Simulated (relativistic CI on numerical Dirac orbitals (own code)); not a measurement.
**Line list: Electric-dipole lines, Lv88+**

These numbers are calculated, not measured: Dirac-Coulomb-Breit CI, separate exchange-only KLI orbitals for each configuration, QED by a radiative potential, unscaled Slater integrals (own radial code, finite nucleus).

CI space (outside the closed core [Ne] 3s2): 3p⁶3d¹⁰, 3p⁶3d⁹4s, 3p⁶3d⁹4p, 3p⁶3d⁹4d, 3p⁵3d¹⁰4s, 3p⁶3d⁸4s², 3p⁶3d⁹4f, 3p⁶3d⁸4s4p, 3p⁵3d¹⁰4p, 3p⁶3d⁸4s4d, 3p⁶3d⁹5s, 3p⁶3d⁸4p², 3p⁵3d⁹4s², 3p⁵3d¹⁰4d, 3p⁶3d⁹5p, 3p⁶3d⁸4p4d. Levels of other configurations are missing.

```
λ vac (nm)                 Lower                  Upper   A (s⁻¹)        gf  Branching (%)
   0.16814       3p⁶3d¹⁰ ¹S0 [1]    3p⁵3d¹⁰4d ¹P°1 [69]  1.04e+15  1.32e+00           98.5
   0.17758       3p⁶3d¹⁰ ¹S0 [1]     3p⁶3d⁹4f ¹P°1 [59]  2.92e+15  4.15e+00           99.9
   0.19063       3p⁶3d¹⁰ ¹S0 [1]     3p⁶3d⁹4f ¹P°1 [47]  2.72e+15  4.44e+00          100.0
   0.22633      3p⁶3d⁹4s ³D3 [2]   3p⁵3d⁹4s² ³D°3 [136]  1.45e+14  7.78e-01           53.2
   0.22651      3p⁶3d⁹4s ¹D2 [3]   3p⁵3d⁹4s² ³D°3 [136]  1.17e+14  6.31e-01           43.1
   0.22757      3p⁶3d⁹4s ¹D2 [3]   3p⁵3d⁹4s² ¹D°2 [135]  1.82e+14  7.06e-01           75.4
   0.22814      3p⁶3d⁹4s ³D3 [2]   3p⁵3d⁹4s² ³F°4 [134]  2.25e+14  1.58e+00           98.8
   0.22844       3p⁶3d¹⁰ ¹S0 [1]    3p⁵3d¹⁰4s ¹P°1 [11]  3.26e+14  7.66e-01           97.6
   0.24921      3p⁶3d⁹4s ³D3 [2]  3p⁶3d⁸4s4p ³F°4 [123]  6.89e+13  5.78e-01           99.7
   0.24922      3p⁶3d⁹4s ¹D2 [3]  3p⁶3d⁸4s4p ³G°3 [124]  9.81e+13  6.39e-01           96.3
   0.30215      3p⁶3d⁹4s ³D2 [7]   3p⁵3d¹⁰4s ³P°1 [100]  3.34e+14  1.37e+00           70.3
   0.30226     3p⁶3d⁹4p ³F°2 [8]    3p⁵3d¹⁰4p ³D1 [106]  3.33e+14  1.37e+00           82.8
   0.54766    3p⁶3d⁹4p ³F°4 [12]      3p⁶3d⁹5s ³D3 [72]  7.62e+13  2.40e+00           50.2
   0.80804     3p⁶3d⁹4p ³F°2 [8]      3p⁶3d⁹4d ³F2 [41]  2.39e+13  1.17e+00           49.9
   0.80840  3p⁶3d⁸4s4p ³G°5 [84]   3p⁶3d⁸4s4d ³H6 [185]  6.50e+13  8.27e+00           99.9
   0.81006     3p⁶3d⁹4p ³P°2 [4]      3p⁶3d⁹4d ³F3 [21]  2.08e+13  1.43e+00           43.9
   0.81078     3p⁶3d⁹4p ³F°3 [5]      3p⁶3d⁹4d ³F3 [21]  2.64e+13  1.82e+00           55.9
   0.81111     3p⁶3d⁹4p ³P°2 [4]      3p⁶3d⁹4d ³D2 [20]  3.77e+13  1.86e+00           74.5
   0.81258     3p⁶3d⁹4p ³D°1 [9]      3p⁶3d⁹4d ³F2 [41]  2.34e+13  1.16e+00           48.8
   0.81410    3p⁵3d¹⁰4p ³D2 [17]    3p⁵3d¹⁰4d ³F°3 [65]  4.60e+13  3.20e+00           76.0
   0.81448     3p⁶3d⁹4p ³F°2 [8]      3p⁶3d⁹4d ³G3 [38]  4.66e+13  3.24e+00           99.8
   0.81489     3p⁶3d⁹4p ³P°2 [4]      3p⁶3d⁹4d ³P1 [18]  5.41e+13  1.61e+00           99.8
   0.81514     3p⁶3d⁹4p ³F°3 [5]      3p⁶3d⁹4d ³G4 [19]  4.63e+13  4.15e+00           99.8
   0.81885     3p⁶3d⁹4p ³D°1 [9]      3p⁶3d⁹4d ³D1 [39]  3.85e+13  1.16e+00           83.6
   0.84645    3p⁶3d⁸4s² ³F4 [76]  3p⁶3d⁸4s4p ³D°3 [156]  6.86e+13  5.16e+00           67.9
   0.84884    3p⁶3d⁸4s² ³F4 [76]  3p⁶3d⁸4s4p ³F°4 [155]  5.80e+13  5.64e+00           90.0
   0.85290    3p⁶3d⁸4s² ³F4 [76]  3p⁶3d⁸4s4p ³G°5 [154]  5.66e+13  6.79e+00           99.6
   0.85517      3p⁶3d⁹4s ³D3 [2]     3p⁶3d⁹4p ³D°3 [14]  2.34e+13  1.80e+00           56.0
   0.85622      3p⁶3d⁹4s ³D1 [6]     3p⁶3d⁹4p ³D°2 [30]  2.09e+13  1.15e+00           49.8
   0.85719      3p⁶3d⁹4s ³D3 [2]     3p⁶3d⁹4p ¹D°2 [13]  1.21e+13  6.69e-01           26.6
   0.85746      3p⁶3d⁹4s ³D2 [7]     3p⁶3d⁹4p ³D°2 [30]  2.11e+13  1.16e+00           50.2
   0.85757   3p⁵3d¹⁰4s ¹P°1 [11]     3p⁵3d¹⁰4p ³P2 [54]  1.95e+13  1.08e+00           35.3
   0.85776      3p⁶3d⁹4s ¹D2 [3]     3p⁶3d⁹4p ¹P°1 [15]  4.87e+13  1.61e+00           44.0
   0.85777      3p⁶3d⁹4s ¹D2 [3]     3p⁶3d⁹4p ³D°3 [14]  1.84e+13  1.42e+00           44.0
   0.85943      3p⁶3d⁹4s ³D1 [6]     3p⁶3d⁹4p ³P°1 [29]  3.47e+13  1.15e+00           61.0
   0.85957   3p⁵3d¹⁰4s ³P°2 [10]     3p⁵3d¹⁰4p ³D3 [52]  4.04e+13  3.13e+00           73.7
   0.85981      3p⁶3d⁹4s ¹D2 [3]     3p⁶3d⁹4p ¹D°2 [13]  3.34e+13  1.85e+00           73.3
   0.86080      3p⁶3d⁹4s ³D2 [7]     3p⁶3d⁹4p ³F°3 [28]  4.13e+13  3.21e+00          100.0
   0.86114      3p⁶3d⁹4s ³D3 [2]     3p⁶3d⁹4p ³F°4 [12]  4.11e+13  4.11e+00          100.0
   0.97081     3p⁶3d⁹4p ³F°3 [5]     3p⁵3d¹⁰4p ³D2 [17]  1.09e+13  7.73e-01           89.1
   0.97223      3p⁶3d⁹4s ³D3 [2]    3p⁵3d¹⁰4s ³P°2 [10]  1.05e+13  7.43e-01           97.2
    1.7941     3p⁶3d⁹5s ³D3 [72]     3p⁶3d⁹5p ³F°4 [88]  1.12e+13  4.88e+00           27.2
    2.4490    3p⁶3d⁹4p ³D°3 [14]      3p⁶3d⁹4d ³F4 [26]  1.87e+12  1.51e+00           71.9
    2.4578    3p⁶3d⁹4p ³F°4 [12]      3p⁶3d⁹4d ³G5 [23]  2.45e+12  2.44e+00           98.2
    2.4817     3p⁶3d⁹4d ³G4 [19]     3p⁶3d⁹4f ³H°5 [34]  1.61e+12  1.63e+00           96.4
```

Terms are leading LS components. Brackets give the number of a level in order of energy, since labels repeat. The list gives strong lines, with weight on those to low levels, without lines whose two gauges differ by over a factor of 2.5, among the lowest 200 of 839 levels, so that lines to higher ones, which can be the strongest, are missing. Levels whose partners in the same complex of configurations lie outside the list can be far off, and so can their lines. Rates are taken at the computed energies, electric ones in the length gauge.

At this charge energies of transitions that change n are usually good to better than 1 %, and those within a shell (Δn = 0) to a few per cent.

LS names give the leading component of a level, which can be under half, so a name can repeat, a term be missing and a line seem to break the LS rules.

Cost: the calculation behind this took 0.76 s on one thread (processor not recorded).
